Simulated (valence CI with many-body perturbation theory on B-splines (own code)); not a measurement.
## E1 line list for Lv102+

Method: relativistic CI+MBPT: four valence electrons over a frozen Dirac-Fock core [Ne], radial functions for each j: 11 s, 11 p, 10 d, 8 f, 5 g, 2 h, with the one-electron correlation potential Σ1 (screened to all orders), the two-electron term Σ2, the three-electron term Σ3, Breit, model QED; selected single and double excitations, second order for the rest, scaled by the run's own slope (own B-spline code, finite nucleus).

No measured spectrum was set against this ion. As an estimate, large intervals hold to a few tenths of a per cent, small ones and those within an open d or f shell to about a per cent. Among the levels kept, up to 1100 cm⁻¹ of a level comes from second order outside the variational space, and about a tenth of that is noise between levels of different J, which matters for small intervals. The start configuration was taken from a lighter ion of the sequence.

Lines 101 to 150 of 556 in falling wavelength, among levels below 101550 × 10³ cm⁻¹, chosen from the strongest by gf and those to the six lowest levels. Wavelengths and rates use the calculated energies. Electric multipoles are in the length gauge, E1 and E2 with the static RPA response of the core. Weak lines are less certain than strong ones. Lines between different terms over intervals too small for the method are left out, as are lines whose strength nearly cancels. Where a level lies close to another of its J and parity, the split of strength between their lines is uncertain. The highest levels of a list are the least certain.

Levels are named by their leading jj configuration (3d3/2^4 stands for four electrons in 3d with j = 3/2), which in mixed levels can hold well under half, so a name can repeat and another be missing. Letters in brackets count levels of one name in rising energy.

| λ vac (Å) | Upper | Lower | A (s⁻¹) | S (a.u.) |
| --- | --- | --- | --- | --- |
| 11.61 | (3s 3p1/2 3d3/2 3d5/2) J=2 [c] | (3s 3p1/2 3p3/2 3d3/2) J=1 [c] | 2.54e+12 | 9.80e-03 |
| 11.60 | (3p1/2^2 3d3/2 3d5/2) J=4 | (3p1/2^2 3p3/2 3d3/2) J=3 | 2.11e+12 | 1.47e-02 |
| 11.60 | (3s 3p1/2 3p3/2 3d5/2) J=1 [c] | (3s 3p1/2 3p3/2^2) J=1 [a] | 2.90e+12 | 6.71e-03 |
| 11.60 | (3s 3p1/2 3d3/2 3d5/2) J=4 [a] | (3s 3p1/2 3p3/2 3d3/2) J=3 [a] | 2.86e+12 | 1.98e-02 |
| 11.59 | (3p1/2^2 3p3/2 3d5/2) J=3 | (3p1/2^2 3p3/2^2) J=2 | 5.02e+12 | 2.70e-02 |
| 11.59 | (3s 3p1/2 3d3/2 3d5/2) J=5 | (3s 3p1/2 3p3/2 3d3/2) J=4 | 3.98e+12 | 3.36e-02 |
| 11.58 | (3s 3p3/2^2 3d5/2) J=2 [c] | (3s 3p3/2^3) J=1 | 7.66e+12 | 2.94e-02 |
| 11.58 | (3s 3p1/2 3d3/2 3d5/2) J=3 [a] | (3s 3p1/2 3p3/2 3d3/2) J=2 [a] | 3.52e+12 | 1.89e-02 |
| 11.57 | (3s 3p1/2 3d5/2^2) J=2 [a] | (3s 3p1/2 3p3/2 3d5/2) J=3 [a] | 1.14e+12 | 4.34e-03 |
| 11.57 | (3s^2 3d3/2 3d5/2) J=1 | (3s^2 3p3/2 3d3/2) J=0 | 2.23e+12 | 5.11e-03 |
| 11.57 | (3s 3p1/2 3p3/2 3d5/2) J=3 [a] | (3s 3p1/2 3p3/2^2) J=2 [a] | 5.79e+12 | 3.10e-02 |
| 11.56 | (3s 3p1/2 3p3/2 3d5/2) J=2 [c] | (3s 3p1/2 3p3/2^2) J=2 [b] | 1.34e+12 | 5.10e-03 |
| 11.56 | (3s^2 3d3/2 3d5/2) J=1 | (3s^2 3p3/2 3d3/2) J=1 | 2.04e+12 | 4.66e-03 |
| 11.54 | (3s 3p1/2 3p3/2 3d5/2) J=1 [b] | (3s 3p1/2 3p3/2^2) J=0 | 2.49e+12 | 5.67e-03 |
| 11.54 | (3s 3p1/2 3p3/2 3d5/2) J=3 [d] | (3s 3p1/2 3p3/2^2) J=2 [b] | 4.90e+12 | 2.60e-02 |
| 11.52 | (3s 3p1/2 3d3/2 3d5/2) J=1 [a] | (3s 3p1/2 3p3/2 3d3/2) J=1 [a] | 1.96e+12 | 4.45e-03 |
| 11.52 | (3s 3p1/2 3d3/2 3d5/2) J=2 [a] | (3s 3p1/2 3p3/2 3d3/2) J=2 [a] | 1.69e+12 | 6.39e-03 |
| 11.51 | (3s^2 3p3/2 3d5/2) J=3 | (3s^2 3p3/2^2) J=2 | 7.36e+12 | 3.88e-02 |
| 11.51 | (3p1/2^2 3d5/2^2) J=2 | (3p1/2^2 3p3/2 3d5/2) J=2 | 3.28e+12 | 1.23e-02 |
| 11.50 | (3s 3p1/2 3d5/2^2) J=1 [b] | (3s 3p1/2 3p3/2 3d5/2) J=1 [c] | 2.51e+12 | 5.65e-03 |
| 11.49 | (3s 3p1/2 3d3/2 3d5/2) J=1 [a] | (3s 3p1/2 3p3/2 3d3/2) J=0 [a] | 2.29e+12 | 5.14e-03 |
| 11.48 | (3s 3p1/2 3d3/2 3d5/2) J=4 [c] | (3s 3p1/2 3p3/2 3d3/2) J=3 [c] | 3.08e+12 | 2.07e-02 |
| 11.47 | (3s^2 3d5/2^2) J=0 | (3s^2 3p3/2 3d5/2) J=1 | 9.87e+12 | 7.36e-03 |
| 11.47 | (3s^2 3d3/2 3d5/2) J=4 | (3s^2 3p3/2 3d3/2) J=3 | 4.15e+12 | 2.78e-02 |
| 11.45 | (3s 3p1/2 3d5/2^2) J=3 [a] | (3s 3p1/2 3p3/2 3d5/2) J=3 [b] | 4.41e+12 | 2.29e-02 |
| 11.45 | (3p1/2^2 3d5/2^2) J=0 | (3p1/2^2 3p3/2 3d5/2) J=1 | 6.78e+12 | 5.03e-03 |
| 11.45 | (3s 3p1/2 3p3/2 3d5/2) J=4 [c] | (3s 3p1/2 3p3/2^2) J=3 | 3.48e+12 | 2.32e-02 |
| 11.44 | (3s 3p1/2 3d5/2^2) J=2 [b] | (3s 3p1/2 3p3/2 3d5/2) J=2 [b] | 2.68e+12 | 9.92e-03 |
| 11.41 | (3s^2 3d5/2^2) J=2 | (3s^2 3p3/2 3d5/2) J=2 [b] | 2.82e+12 | 1.03e-02 |
| 11.41 | (3s^2 3d5/2^2) J=2 | (3s^2 3p3/2 3d5/2) J=2 [a] | 2.93e+12 | 1.07e-02 |
| 11.40 | (3s^2 3d5/2^2) J=4 | (3s^2 3p3/2 3d5/2) J=4 | 2.32e+12 | 1.53e-02 |
| 11.40 | (3s 3p1/2 3d5/2^2) J=2 [a] | (3s 3p1/2 3p3/2 3d5/2) J=2 [a] | 5.24e+12 | 1.92e-02 |
| 11.40 | (3s 3p3/2^2 3d5/2) J=3 [c] | (3s 3p3/2^3) J=2 | 5.55e+12 | 2.84e-02 |
| 11.39 | (3p1/2^2 3d5/2^2) J=4 | (3p1/2^2 3p3/2 3d5/2) J=4 | 1.49e+12 | 9.77e-03 |
| 11.39 | (3s 3p1/2 3d5/2^2) J=5 | (3s 3p1/2 3p3/2 3d5/2) J=5 | 2.14e+12 | 1.71e-02 |
| 11.33 | (3s 3p1/2 3d5/2^2) J=1 [a] | (3s 3p1/2 3p3/2 3d5/2) J=1 [a] | 2.19e+12 | 4.73e-03 |
| 11.32 | (3s 3p1/2 3d3/2 3d5/2) J=4 [c] | (3s 3p1/2 3p3/2 3d3/2) J=3 [b] | 8.29e+11 | 5.35e-03 |
| 11.31 | (3s 3p1/2^2 3d5/2) J=2 | (3s 3p1/2^2 3p3/2) J=2 | 5.30e+11 | 1.89e-03 |
| 11.31 | (3s 3p1/2 3d5/2^2) J=4 [a] | (3s 3p1/2 3p3/2 3d5/2) J=4 [a] | 2.26e+12 | 1.45e-02 |
| 11.24 | (3p1/2^2 3d5/2^2) J=2 | (3s 3p1/2 3d3/2 3d5/2) J=2 [a] | 1.28e+12 | 4.50e-03 |
| 7.743 | (3s 3p1/2^2 4p3/2) J=1 | (3s 3p1/2^2 4s) J=0 | 3.21e+13 | 2.21e-02 |
| 7.683 | (3s^2 3p1/2 4d3/2) J=1 | (3s^2 3p1/2 4p1/2) J=0 | 3.08e+13 | 2.07e-02 |
| 7.645 | (3s 3p1/2^2 4p3/2) J=2 | (3s 3p1/2^2 4s) J=1 | 4.85e+13 | 5.35e-02 |
| 7.639 | (3s^2 3p1/2 4p3/2) J=1 | (3s^2 3p1/2 4s) J=1 | 1.73e+13 | 1.14e-02 |
| 7.635 | (3s^2 3p1/2 4p3/2) J=2 | (3s^2 3p1/2 4s) J=1 | 4.99e+13 | 5.48e-02 |
| 7.621 | (3s^2 3p1/2 4p3/2) J=1 | (3s^2 3p1/2 4s) J=0 | 3.41e+13 | 2.23e-02 |
| 7.587 | (3s 3p1/2^2 4p3/2) J=1 | (3s 3p1/2^2 4s) J=1 | 1.75e+13 | 1.13e-02 |
| 7.553 | (3s 3p1/2^2 4d3/2) J=2 | (3s 3p1/2^2 4p1/2) J=1 | 4.53e+13 | 4.82e-02 |
| 7.539 | (3s 3p1/2^2 4d3/2) J=1 | (3s 3p1/2^2 4p1/2) J=1 | 1.68e+13 | 1.07e-02 |
| 7.539 | (3s 3p1/2^2 4d3/2) J=1 | (3s 3p1/2^2 4p1/2) J=0 | 3.29e+13 | 2.08e-02 |

Timing: the run behind this took 2.2 min (wall time) on one thread of Arm Neoverse V1. The host was shared with other jobs, which can slow a run.
